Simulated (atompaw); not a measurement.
**Varying the PAW (atompaw) potential for As**

Base potential:

atompaw 4.2.0.5 input, output lines left out:

```
As 33
LDA-PW scalarrelativistic loggrid 1500 logderivrange -3 5 201
4 4 3 0 0 0
4 1 3
0 0 0
c
c
c
v
c
c
v
c
2
2.25 2.25 1.85 1.65
y
-0.65
n
y
0.05
n
y
0.05
y
2.6
n
custom rrkj gramschmidtortho sinc
bessel
1.40
1.40
2.25
2.25
1.75
2.25
```

All-electron outer shells of the reference configuration (LDA (PW92), scalar-relativistic, ld1.x):

| shell | level (eV) | outermost node (bohr) | outermost maximum (bohr) |
| --- | --- | --- | --- |
| 3p | -133.42 | 0.22 | 0.52 |
| 3d | -40.90 | – | 0.47 |
| 4s | -14.70 | 0.73 | 1.61 |
| 4p | -5.34 | 0.78 | 1.97 |

Cutoffs, loose and tight: the cutoffs (Ry, on a coarse ladder) from which the occupation-weighted sum of valence levels, in a spherical-Bessel basis at the reference potential, stays within 10 and 1 mRy of its value at 400 Ry. They see the waves, projectors and local potential, not the compensation charge or the core. A dash means not determined.

A true bound ghost makes a file unfit for plane-wave use even where its test errors are small: the radial tests pick states by their node count and pass the ghost by.

```csv
change,outcome,"cutoff, loose","cutoff, tight",bound ghosts
base,generated,18 Ry,35 Ry,none
removed wave 4d channel at 2.6 Ry: rc 2.25 bohr,generated,18 Ry,35 Ry,none
"local potential bessel scheme, radius 0.92 bohr",generated,18 Ry,35 Ry,"s, d"
"all radii scaled by about 1.04 (s 1.46, p 2.34, d 1.82 bohr); local potential bessel scheme, radius 1.94 bohr; augmentation sinc compensation charge, radius 2.34 bohr; PAW radius 2.34 bohr; waves and projectors: custom rrkj gramschmidtortho; core correction smooth core density matched at 1.72 bohr",generated,18 Ry,35 Ry,none
"augmentation sinc compensation charge, radius 1.00 bohr; PAW radius 2.25 bohr; waves and projectors: custom rrkj gramschmidtortho","generated, no UPF (negative core plus compensation charge)",18 Ry,35 Ry,none
"local potential vpsmatchnc scheme with l = 3 at 0.5 Ry, radius 1.85 bohr",generated,18 Ry,35 Ry,"s, d"
core correction smooth core density matched at 1.34 bohr,generated,18 Ry,35 Ry,none
```

Q: What comes out with this change to the base: wave 4d channel at 0.05 Ry: rc 1.75 bohr becomes 4d channel at 2.55 Ry: rc 1.75 bohr?

A: outcome: failed: atompaw: The overlap operator has at least one negative eigenvalue!. Cause: the overlap operator built from these waves and projectors is not positive definite.

Timing: 8 timed runs behind this (1 unconverged or failed) lasted 10 to 13 s of wall time each (median 10 s), on one thread (processor not recorded).
